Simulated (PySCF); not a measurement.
# Spinor energies of Th(79+) (thorium, charge +79)

Start: [Ne] 3s1; 3s1/2 filled at m_j = +1/2. Calculated with PySCF 2.14 in an uncontracted even-tempered set (17 s from 32 bohr⁻², ratio 2.4; 14 p from 42 bohr⁻², ratio 2.4; 4 d from 130 bohr⁻², ratio 2.6; 4 f from 200 bohr⁻², ratio 2.6): generalised Hartree-Fock with the X2C-1e Hamiltonian and a Gaussian nucleus; one run each with spin-orbit coupling (SO) switched off, then screened by Boettger's factors.

| spinor shell | electrons | ε, spin-free (eV) | ε, screened SO (eV) | weight of nominal j (screened SO) | rms radius, screened SO (bohr) |
| --- | --- | --- | --- | --- | --- |
| 1s1/2 | 2 | -118276.7 | -118226.0 | 1.000 | 0.0158 |
| 2s1/2 | 2 | -28099.6 | -28086.9 | 1.000 | 0.0630 |
| 2p1/2 | 2 | -24810.6 | -27414.1 | 1.000 | 0.0528 |
| 2p3/2 | 4 | -24810.6 | -23877.8 | 1.000 | 0.0616 |
| 3s1/2 | 1 | -11529.8 | -11527.6 | 1.000 | 0.151 |

| quantity | spin-free | screened SO |
| --- | --- | --- |
| E (hartree) | -17614.30134 | -17670.46353 |
| M_J | 1/2 | 1/2 |
| ⟨J²⟩ | 0.750 | 0.750 |
| ⟨L²⟩ | 0.000 | 0.086 |
| ⟨S²⟩ | 0.750 | 0.836 |

Each row is a mean over spinors that exchange with the open shell spreads, by up to 24.748 eV (1s1/2).

Breit and QED terms are absent; they matter most for the inner s and p1/2 levels.

Densities and radii are taken from the X2C orbitals without a picture-change correction, which distorts them close to the nucleus.

Without spin-orbit coupling the j labels of p, d and f shells carry no meaning; the spin-free column gives the mean over the occupied spinors of each nl shell.
